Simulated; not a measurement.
Reactions of C2H8N2, SMILES `CC(N)N`.

Program: an electronic-structure code. Geometries: PBE0-D4/def2-TZVP. ΔE: electronic, gas phase. CBS: MP2 limit from def2 TZ/QZ plus the TZ coupled-cluster correction, frozen cores. This one scheme is used for every species. DFT in def2-TZVPP. Each species was taken in one conformer, which may not be the lowest.

```csv
reaction,CCSD(T)/CBS(def2) (eV)
`CC(N)N` + `C=O` → `CC(N)C=O` + NH₃,?
`CC(N)N` + CH₃OH → `COC(N)N` + CH₄,-0.11
`CC(N)N` + `CCC(C(C)=O)C(C)=O` → `CC(=O)C(C(C)=O)C(C)C` + `NCN`,0.09
`CC(N)N` + H₂O → `NC(N)O` + CH₄,0.09
```

**Question.** Fill in the missing values. (Estimate.)

**Answer.** Computed: `CC(N)N` + `C=O` → `CC(N)C=O` + NH₃: -0.53 eV.

Largest T1 diagnostic: 0.015, for `C=O`.

Wall-clock times of runs on species here: CCSD(T)/def2-TZVPP single point (12 runs), 0.3 s to 4.6 min each. They ran on 2 to 5 threads of various AMD EPYC, Arm Neoverse and Intel Xeon processors (where recorded), plus one NVIDIA H100 GPU for 2 of the runs. Some shared hosts and GPUs; development build.
